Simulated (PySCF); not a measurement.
These 3 structures share the formula C3H11GeN. Theory: PBE0-D3(BJ)/def2-SVP geometry optimisation, gas phase (PySCF 2.14.0). One conformer each; no zero-point energy, no entropy. No frequencies were run at this level. Point groups hold within 0.08 Å.

Problem. Order them by energy at this level, lowest first, and give relative energies in kJ/mol.
A. Ge(NH2)Me3, `[CH3][Ge]([CH3])([CH3])[NH2]`
B. GeH2Me(NMe2) (`[CH3][GeH2][N](C)C`)
C. GeHMe2(NHMe), `[CH3][GeH]([CH3])[NH]C`

Solution. A (0.0), C (60.8), B (108.2).

```json
{"SMILES": "[CH3][Ge]([CH3])([CH3])[NH2]", "E (Eh)": "-2251.87424", "E rel (kJ/mol)": "0.0", "dipole (D)": "1.05", "point group": "–", "A, B, C (MHz)": "3007, 3001, 2856"}
{"SMILES": "[H][Ge]([CH3])([CH3])[NH]C", "E (Eh)": "-2251.85109", "E rel (kJ/mol)": "60.8", "dipole (D)": "1.12", "point group": "C1", "A, B, C (MHz)": "4639, 2386, 1807"}
{"SMILES": "[H][Ge]([H])([CH3])[N](C)C", "E (Eh)": "-2251.83302", "E rel (kJ/mol)": "108.2", "dipole (D)": "0.89", "point group": "Cs", "A, B, C (MHz)": "4869, 2002, 1950"}
```

Problem. How do the relative energies change in single points at B3LYP/pcSseg-1 (pcSseg-2 on Ge) (no added dispersion term) on the same geometries?

Solution. 
| SMILES | PBE0-D3(BJ)/def2-SVP (kJ/mol) | B3LYP/pcSseg-1 (pcSseg-2 on Ge) (kJ/mol) | shift |
| --- | --- | --- | --- |
| [CH3][Ge]([CH3])([CH3])[NH2] | 0.0 | 0.0 | 0.0 |
| [H][Ge]([CH3])([CH3])[NH]C | 60.8 | 66.4 | +5.6 |
| [H][Ge]([H])([CH3])[N](C)C | 108.2 | 121.5 | +13.3 |

Each column counts from its own lowest isomer. The order is unchanged; the largest shift is 13.3 kJ/mol.

Wall times with 16 atoms in the input: B3LYP/pcSseg-1 Ge:pcSseg-2 NMR shielding (3 runs), 45 to 61 s each; PBE0-D3(BJ)/def2-SVP geometry optimisation (3 runs), 96 s to 3 min each. They ran on one thread of AMD EPYC or Intel Xeon at 2.5 GHz. This isn't a like-for-like benchmark. The hosts were shared, so the times are rough.
